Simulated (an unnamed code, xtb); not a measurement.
Isomers of C5H2BrNO in order of energy

4 gas-phase structures of C5H2BrNO, from a drawn sample of its isomers (lower ones may exist). Each was relaxed with GFN2-xTB:

A. `N#CC(=C=O)/C=C/Br`, a singlet
B. `C#Cc1ocnc1Br`, a singlet
C. `C#Cc1ncoc1Br`, a singlet
D. `N#Cc1ccc(Br)o1`, a singlet

Problem. Make a reasoned guess at their ranking by r2SCAN-D4/def2-SVP//GFN2-xTB single-point energy.

Solution. Calculated order at r2SCAN-D4/def2-SVP//GFN2-xTB: D (0.0), A (17.8), B (27.2), C (29.9) kcal/mol.

Energies above the lowest of each column, in kcal/mol; the last columns are at r2SCAN-D4/def2-SVP geometries and were run for some of them only (a dash: not run or not comparable):

```
structure  GFN2-xTB  HF/STO-3G  r2SCAN-D4/def2-SVP//GFN2-xTB  r2SCAN-D4/def2-SVP  CCSD(T)/def2-SVP + ΔMP2/def2-TZVPP
        D       0.0        0.0                           0.0                 0.0                                 0.0
        A      27.9       49.0                          17.8                17.4                                14.7
        B      11.2       39.2                          27.2                27.1                                28.1
        C      13.0       39.6                          29.9                   –                                   –
```

Every level run on D puts it lowest or level with the lowest. Flexible structures stand in one conformer each, not always the lowest. Frequencies (GFN2-xTB) were run for A, B, D alone. ΔMP2 is the change of the MP2 energy from the smaller to the larger basis.

Over these structures GFN2-xTB departs from r2SCAN-D4/def2-SVP//GFN2-xTB by 10.7 kcal/mol on average once a common shift is removed. The r2SCAN-D4/def2-SVP//GFN2-xTB energy: about 1.8 s on a shared host (unnamed code, xtb 6.7.1).

Hardware for the timed runs behind this: 4 threads of Arm Neoverse V2. The machines were shared, and the unnamed code was a development build.
